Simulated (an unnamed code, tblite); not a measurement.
Two members of one family (GeC 7 atoms), computed with the unnamed code in the gas phase. The two geometries come from different levels. Binding counts from free atoms in the multiplicity of their measured ground term, without zero-point energy. Singlets are spin-restricted. A dash marks a value that wasn't run or was left out as unsound. The structures are stationary points that may keep the symmetry of their start. Remarks come from the PBE and PBE0 runs and from stability tests at other levels; not every state was tested. A HOMO above zero means that the electron is unbound at that level and held by the basis, or that self-interaction error raises the level; the energy of removing that electron tells which.

First: Ge2C5 (singlet, charge 0, r2SCAN-D4/def2-SVP geometry).

Cartesian coordinates in Å:
```
Ge -0.550 -1.429 -1.739
Ge -1.164 -1.737 0.997
C 0.238 0.758 1.266
C 0.362 0.143 -1.750
C -0.419 -0.248 1.726
C 0.714 0.998 -0.855
C 0.820 1.514 0.355
```

```csv
level,HOMO (eV),LUMO (eV),gap (eV),vertical IE (eV),vertical EA (eV),binding per atom (eV)
PBE-D4/def2-TZVP,-5.89,-4.13,1.76,8.35,–,5.30
PBE-D4/def2-TZVPD,-5.91,-4.15,1.76,–,1.88,5.30
PBE0-D4/def2-SVP,-6.63,-3.62,3.01,–,–,5.05
PBE0-D4/def2-TZVP,-6.60,-3.63,2.98,8.28,–,4.99
PBE0-D4/def2-TZVPD,-6.61,-3.65,2.97,–,2.08,4.99
```

Remarks: restricted SCF unstable in HF, HOMO above zero (-1 doublet).

Second: Ge3C4 (singlet, charge 0, PBE0-D4/def2-SVP geometry).

```xyz
7

Ge    0.198    1.679    1.364
Ge   -0.507   -1.609   -1.368
Ge    1.435   -0.320    0.016
C     0.013    1.354   -0.632
C    -0.191    0.396   -1.429
C    -0.576   -1.229    0.627
C    -0.372   -0.271    1.422
```

Question: Estimate the same table for the second.

Answer: 
| level | HOMO (eV) | LUMO (eV) | gap (eV) | vertical IE (eV) | vertical EA (eV) | binding per atom (eV) |
| --- | --- | --- | --- | --- | --- | --- |
| PBE-D4/def2-TZVP | -6.05 | -3.68 | 2.37 | 8.54 | – | 4.86 |
| PBE-D4/def2-TZVPD | -6.07 | -3.71 | 2.36 | – | 1.42 | 4.86 |
| PBE0-D4/def2-SVP | -7.21 | -2.91 | 4.30 | – | – | 4.65 |
| PBE0-D4/def2-TZVP | -7.17 | -2.92 | 4.25 | 8.89 | – | 4.64 |
| PBE0-D4/def2-TZVPD | -7.18 | -2.94 | 4.24 | – | 1.41 | 4.64 |

The relaxed triplet lies at 1.75 eV (r2SCAN-D4/def2-TZVP) to 1.99 eV (B2PLYP/def2-TZVP) from the singlet. The relaxed quintet lies at 2.94 eV (r2SCAN-D4/def2-TZVP) to 3.62 eV (LDA (SPW92)/def2-TZVP) from the singlet. Remarks: HOMO above zero (-1 doublet).

Cost: 48 timed runs behind this (inputs of 7 atoms) needed up to 87 s of wall time each (median 9.5 s), on 1 to 4 threads of Arm Neoverse V1 or Arm Neoverse V2. Among them: PBE0-D4/def2-SVP single point in the unnamed code (2 runs), 2.5 to 3.4 s each on 4 threads; PBE-D4/def2-TZVP single point in the unnamed code (7 runs), 3.4 to 18 s each on 4 threads; r2SCAN-D4/def2-SVP relaxation in the unnamed code, 17 s on 4 threads; r2SCAN-D4/def2-TZVP single point in the unnamed code (4 runs), 9.5 to 62 s each on 4 threads; PBE0-D4/def2-SVP relaxation in the unnamed code, 25 s on 4 threads; PBE0-D4/def2-TZVP single point in the unnamed code (7 runs), 8.5 to 87 s each on 4 threads. The times give a sense of scale, and aren't a controlled comparison. The hosts were shared with other jobs. The unnamed code was a development build.
